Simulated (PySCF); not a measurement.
# Radial density of No⁷⁹⁺ (nobelium, charge +79)

TPSS, [Ar] 3d5, high-spin 6S determinant. All numbers are calculated (PySCF 2.14, scalar relativity by spin-free X2C-1e, in an uncontracted even-tempered set (16 s from 28 bohr⁻², ratio 2.5; 13 p from 37 bohr⁻², ratio 2.5; 7 d from 37 bohr⁻², ratio 2.5; 4 f from 140 bohr⁻², ratio 2.7; 3 g from 200 bohr⁻², ratio 2.7)).

| r (bohr) | 4πr²ρ (e/bohr) | 4πr²(ρα − ρβ) |
| --- | --- | --- |
| 0.0161 | 130.3 | 0.2544 |
| 0.0270 | 180.0 | 2.4028 |
| 0.0455 | 170.9 | 14.3831 |
| 0.0765 | 111.7 | 41.8255 |
| 0.129 | 113.4 | 36.5700 |
| 0.216 | 13.94 | 4.3048 |
| 0.364 | 0.08451 | 0.0314 |

Densities and radii are taken from the X2C orbitals without a picture-change correction, which distorts them close to the nucleus.

Spin-orbit coupling, which splits the p, d and f shells strongly at this Z, is absent. Spin-orbit coupling is strong in this species (close to jj coupling), so the high-spin LS determinant is a model state, not a physical level.
